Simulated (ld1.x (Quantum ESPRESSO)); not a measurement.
Results of a calculation; reference values are marked as such.
**Hardness and transferability of assorted potentials**

Generated with ld1.x 7.5 (TM, RRKJ, ultrasoft, PAW), atompaw 4.2 or ONCVPSP 4.0.1. The cutoff is in Ry: for ld1.x and atompaw files where the sum of valence levels is converged to 10 mRy in a Bessel basis, for ONCV files where the hardest occupied wave has 1 mHa per electron of residual kinetic energy. The error is the largest all-electron minus pseudo excitation energy over each file’s own four to seven test configurations (ionisations up to +4, promotions, holes and added fractions of an electron), all of which were solved. The labels leave out finer settings (local radius, basis sizes, second energies), which also bear on the numbers. Spin-polarised tests are not counted. The rows are a selection from randomly drawn settings: files with unsolved tests, undetermined cutoffs or missed reference levels are left out.

| element | potential | cutoff (Ry) | largest error (meV) | bound ghosts |
| --- | --- | --- | --- | --- |
| N | TM, PBE, scalar-relativistic, rc 0.90/1.10/1.05 (spd), local d, core correction yes, reference 2s2 2p3 | 80 | +542 | none |
| P | RRKJ, LDA (PZ), scalar-relativistic, rc 1.60/1.30/1.30 (spd), local s, core correction yes, reference 3s2 3p2.75 | 55 | +17 | none |
| Sc | PAW, PBE, scalar-relativistic, rc 3.15/3.30/2.12 (spd), local smoothed, core correction yes, reference 3d1 4s1.75 4p0.25 | 18 | -187 | none |
| Co | RRKJ, PBE, scalar-relativistic, rc 2.30/1.30/1.75 (spd), local s, core correction yes, reference 3p6 3d7 4s2 4p0 | 80 | -1170 | none |
| Pb | ultrasoft, PBE, scalar-relativistic, rc 2.15/2.90/1.25 (spd), local smoothed, core correction yes, reference 5d10 6s1.75 6p2.25 | 70 | -48 | none |
| Md | TM semilocal, LDA (PZ), scalar-relativistic, rc 2.65/4.20/4.20/1.40 (spdf), local p, core correction yes, reference 5f13 6d0 7s1.75 7p0.25 | 160 | -467 | none |

(1) Fill in the row for Ir: RRKJ, PBEsol, scalar-relativistic, rc 1.80/2.25/1.75 (spd), local s, core correction no, reference 5d7 6s0.5 6p0.

Answers

(1) cutoff 35 Ry, largest error -305 meV, bound ghosts: none.

Time and hardware: 7 timed runs behind this took 0.93 to 4.7 s of wall time each (median 2.6 s), on one thread (processor not recorded).
